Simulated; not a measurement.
Reactions of C2H8B2, SMILES `BB(C)C`.

Calculated with an electronic-structure code (gas phase, PBE0-D4/def2-TZVP geometries, no zero-point term in ΔE). CBS: MP2 limit from def2 TZ/QZ plus the TZ coupled-cluster correction, frozen cores. This one scheme is used for every species. DFT in def2-TZVPP. No spin–orbit coupling; open shells (•) take unrestricted orbitals. Elements past krypton have def2 core potentials. For Ge, I outer-core shells are correlated without core-valence functions, which leaves a few kJ/mol of doubt a bond. Scalar relativity is left out up to krypton. One conformer a species, not always the lowest. Close contacts that the SMILES don't draw, and that count in the energies: I···B 2.66 Å in `BB(C)I`.

```csv
reaction,CCSD(T)/CBS(def2) (kcal/mol)
`BB(C)C` + `O=COCI` → `BB(C)I` + `CCOC=O`,-26.4
`BB(C)C` + `C=C[NH][GeH3]` → `B[N]([GeH3])C=C` + `CBC`,?
`BB(C)C` → `CBBC`,0.2
`BB(C)C` + H₂ → `CBC` + BH₃,-6.4
`BB(C)C` → `C[B]C`• + `[BH2]`•,104.8
`BB(C)C` + `BC[SiH2]CF` → `BCB(C)C` + `B[SiH2]CF`,?
`BB(C)C` + `CCNC` → `BN(C)CC` + `CBC`,-40.8
`BB(C)C` + H–F → `BB(C)F` + CH₄,-32.0
`BB(C)C` + HI → `BB(C)I` + CH₄,?
`BB(C)C` + `C1N[SiH2]1` → `BN1C[SiH2]1` + `CBC`,-37.5
```

Task: Fill in the missing values. (Estimate.)

Result: The calculation gave: `BB(C)C` + `C=C[NH][GeH3]` → `B[N]([GeH3])C=C` + `CBC`: -39.2 kcal/mol; `BB(C)C` + `BC[SiH2]CF` → `BCB(C)C` + `B[SiH2]CF`: +1.3 kcal/mol; `BB(C)C` + HI → `BB(C)I` + CH₄: -23.8 kcal/mol.

Largest T1 diagnostic: 0.014, for `CCOC=O`.

Wall-clock times of runs on species here (2 to 15 atoms): PBE0-D4/def2-TZVPP single point (23 runs), 0.05 to 10 s each on 2 to 4 threads, plus one NVIDIA H100 GPU for one of the runs; PBE0-D4/def2-TZVP vibrational analysis (20 runs), 0.15 s to 17 min each on 2 to 4 threads. They ran on various AMD EPYC, Arm Neoverse and Intel Xeon processors (where recorded). Some hosts and some GPUs were shared with other jobs. The program was a development build.
